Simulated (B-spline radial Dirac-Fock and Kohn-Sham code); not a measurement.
Lβ3 (L1-M3) energies across the elements Hf to Po

These are calculated numbers from an atomic code on a B-spline grid; the model is relaxed Dirac-Fock hole states (ΔSCF) with Breit and QED corrections and a finite nucleus. Free neutral atoms. Electron correlation is not included.

The screening constant σ is defined by E = 0.1389·Ry·(Z − σ)², the hydrogen-like form of Moseley's law.

```tsv
Z	element	computed (eV)	tabulated (eV)	√E	σ
72	Hf	9165.5	9163.1	95.74	2.36
73	Ta	9489.9	9487.5	97.42	2.13
74	W	9822.3	9818.8	99.11	1.90
75	Re	10162.9	10159.4	100.81	1.66
76	Os	10511.8	10510.8	102.53	1.42
77	Ir	10869.5	10867.8	104.26	1.16
78	Pt	11236.0	11235.2	106.00	0.89
79	Au	11611.6	11609.8	107.76	0.61
80	Hg	11996.7	11992.2	109.53	0.32
81	Tl	?	?	?	?
82	Pb	12795.8	12794.4	113.12	-0.29
83	Bi	13210.5	13210.6	114.94	-0.61
84	Po	13635.6	13635.0	116.77	-0.95
```

**Question.** Estimate the missing row, Tl.

**Answer.** Computed 12391.3 eV, tabulated 12390.1 eV, √E = 111.32, σ = 0.02.

Tabulated energies: xraylib 4.2 line table, elements in their standard states.
